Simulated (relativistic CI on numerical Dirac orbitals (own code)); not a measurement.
Radial Dirac CI calculation of W+.

Command:

```sh
python run_levels.py task.json out
```

Input:

```
atom W  Z=74  charge=1  electrons=73
nucleus A=184  rms_radius_fm=5.3658
hamiltonian dirac-coulomb  breit=on  qed=on  c_scale=1
orbitals kli  potential=per-configuration
slater_scale 1
correlation none
mixing on
grid step=0.0125 r_max=129.7
scf mixing=0.4 start=green max_iterations=150 tolerance=1e-10 node_fill=0.05
configurations
  [Xe] 4f14 5d4 6s
  [Xe] 4f14 5d5
end
```

Output:

```
SCF 1: [Xe] 4f14 5d4 6s
 iter      energy (Ha)   residual   last orbital (Ha)
    1    -16126.901282   3.13e+00     -0.94098
    2    -16154.652624   6.12e-01     -0.58394
    3    -16155.587416   2.70e-01     -0.52992
    4    -16155.714412   2.08e-01     -0.55183
    5    -16155.805231   8.84e-02     -0.59847
    6    -16155.830461   3.43e-03     -0.61069
    7    -16155.831442   8.43e-03     -0.61411
    8    -16155.830552   1.94e-03     -0.61412
    9    -16155.830272   1.57e-04     -0.61408
   10    -16155.830240   5.32e-06     -0.61412
   11    -16155.830240   2.10e-06     -0.61413
   12    -16155.830240   1.91e-07     -0.61413
   13    -16155.830240   1.02e-07     -0.61413
   14    -16155.830240   1.74e-09     -0.61413
   15    -16155.830240   9.52e-10     -0.61413
   16    -16155.830240   3.06e-10     -0.61413
   17    -16155.830240   1.24e-11     -0.61413
SCF 2: [Xe] 4f14 5d5
 iter      energy (Ha)   residual   last orbital (Ha)
    1    -16125.383219   3.18e+00     -1.67593
    2    -16154.604812   6.08e-01     -0.62559
    3    -16155.553744   2.73e-01     -0.49547
    4    -16155.787479   1.10e-01     -0.51605
    5    -16155.789989   4.24e-02     -0.49876
    6    -16155.800171   2.30e-02     -0.51545
    7    -16155.799664   1.35e-02     -0.51254
    8    -16155.797825   3.31e-03     -0.50854
    9    -16155.798100   1.34e-03     -0.50890
   10    -16155.798275   2.33e-05     -0.50915
   11    -16155.798277   2.00e-07     -0.50917
   12    -16155.798277   4.94e-08     -0.50917
   13    -16155.798277   9.83e-09     -0.50917
   14    -16155.798277   1.09e-09     -0.50917
   15    -16155.798277   1.08e-10     -0.50917
   16    -16155.798277   5.44e-11     -0.50917
orbital energies (Ha): 4f5/2 -1.7456  4f7/2 -1.6638  5s -3.3277  5p1/2 -2.2775  5p3/2 -1.9209  5d3/2 -0.6122  5d5/2 -0.5844  6s -0.6141
configuration averages (Ha): Dirac-Coulomb, Breit, QED
  5d4 6s                      -16155.830240   17.179040   11.670762
  5d5                         -16155.798277   17.178360   11.669922
levels: no., configuration, term, J, E (cm-1), weight
   1 5d4 6s                 6D   1/2              0.0  0.94
   2 5d4 6s                 6D   3/2            929.7  0.96
   3 5d4 6s                 6D   5/2           2184.0  0.98
   4 5d4 6s                 6D   7/2           3609.8  0.98
   5 5d4 6s                 6D   9/2           5146.2  0.96
   6 5d5                    6S   5/2           6782.5  0.96
   7 5d4 6s                 4P   1/2          14684.0  0.55
   8 5d4 6s                 4D   3/2          16010.7  0.33
   9 5d4 6s                 4D   5/2          17413.2  0.38
  10 5d4 6s                 4G   7/2          17758.0  0.37
  11 5d4 6s                 4D   1/2          17766.5  0.54
  12 5d4 6s                 4G   5/2          18172.9  0.49
  13 5d4 6s                 4G   9/2          18314.3  0.37
  14 5d4 6s                 4P   3/2          19585.9  0.37
lowest total energy -16127.131320 Ha
end: converged
```

Against the reference input this run has: SCF tolerance 1e-10. The reference run ends at -16127.131320 Ha with Breit and QED terms. The change (SCF tolerance 1e-10) leaves the energy and the levels as they were.

With so few configurations and no correlation, terms lie too far apart (by 10 to 50 % or more near neutrality), their order can be wrong, and levels of other configurations are missing. Terms and fine structure of an open d or f shell near neutrality can be off by tens of per cent either way.

Run time about 0.28 s of CPU on one thread of Neoverse-V2 (shared host).
